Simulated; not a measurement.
Series: sandwiches with metal-metal bonds or inorganic rings. Gas-phase values, no solvent. Each species was relaxed from one start; no search for lower structures was made at this level. Multiplicities of some members were assumed. In the def2 sets, heavy atoms carry core potentials.

The vertical electron affinity (Delta-SCF) from two functionals at the same geometries (PBE-D3(BJ)/def2-SVP), both: PBE-D3(BJ)/def2-SVPD and B3LYP-D3(BJ)/def2-SVPD. B3LYP has the VWN-RPA correlation part, as in Gaussian. A negative value means that the anion lies above the neutral molecule: the extra electron is unbound at this level and held only by the finite basis, so such a value depends on the basis and is not a measurable affinity.

| species | B3LYP-D3(BJ)/def2-SVPD (eV) |
|---|---|
| Zn2Cp2 | -1.04 |
| diberyllocene Be2Cp2 | -1.03 |
| Mg2Cp2 | -0.33 |
| Cd2Cp2 | 0.12 |
| dilithium stannole Li2[C4H4Sn] | 0.06 |
| dilithium silole Li2[C4H4Si] | 0.08 |

Task: What does PBE-D3(BJ)/def2-SVPD give for each?

Result: 
- Zn2Cp2: -0.95
- diberyllocene Be2Cp2: -0.91
- Mg2Cp2: -0.20
- Cd2Cp2: 0.16
- dilithium stannole Li2[C4H4Sn]: 0.16
- dilithium silole Li2[C4H4Si]: 0.17
Over these rows, drawn at random from the members with no instability flagged (it was tested for open shells, ions and some series alone), PBE minus B3LYP-D3(BJ): mean +0.09 eV, from +0.05 eV to +0.13 eV.
